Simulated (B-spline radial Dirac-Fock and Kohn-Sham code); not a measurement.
**Scattering functions of Br²²⁺**

System: the Br²²⁺ ion, configuration [Ne] 3s2 3p1.

These are calculated numbers from a radial atomic solver; the model is configuration-average Dirac-Fock orbitals. f₀ is the Fourier transform of the spherical electron density, S the Waller-Hartree incoherent function, and s = sin θ/λ. The electron scattering factor follows from the Mott-Bethe formula f_e = 0.023934 Å⁻¹·(Z − f₀)/s².

| s (Å⁻¹) | f₀ | S | f_e (Å) |
| --- | --- | --- | --- |
| 0 | 13.000 | 0.000 | – |
| 0.09 | 12.940 | 0.088 | 65.184 |
| 0.1 | 12.926 | 0.109 | 52.833 |
| 0.12 | 12.893 | 0.156 | 36.743 |
| 0.14 | 12.855 | 0.210 | 27.042 |
| 0.16 | 12.812 | 0.273 | 20.744 |
| 0.19 | 12.736 | 0.380 | 14.761 |
| 0.22 | 12.649 | 0.502 | 11.053 |
| 0.26 | 12.515 | 0.686 | 7.961 |
| 0.3 | 12.363 | 0.890 | 6.020 |
| 0.36 | 12.104 | 1.226 | 4.228 |
| 0.42 | 11.813 | 1.587 | 3.146 |
| 0.49 | 11.443 | 2.022 | 2.348 |
| 0.57 | 10.990 | 2.518 | 1.769 |
| 0.67 | 10.402 | 3.109 | 1.311 |
| 0.79 | 9.696 | 3.752 | 0.970 |
| 0.92 | 8.966 | 4.362 | 0.736 |
| 1.08 | 8.151 | 5.013 | 0.551 |
| 1.27 | 7.318 | 5.701 | 0.411 |
| 1.48 | 6.545 | 6.404 | 0.311 |
| 1.74 | 5.734 | 7.217 | 0.231 |
| 2.04 | 4.912 | 8.064 | 0.173 |
| 2.39 | 4.055 | 8.914 | 0.130 |

f₀ starts at the number of electrons, 13, and has fallen to half at s ≈ 1.49 Å⁻¹. The sum of ⟨r²⟩ over the electrons is 1.015 bohr². For an ion f_e diverges as s goes to zero, because of the net charge.
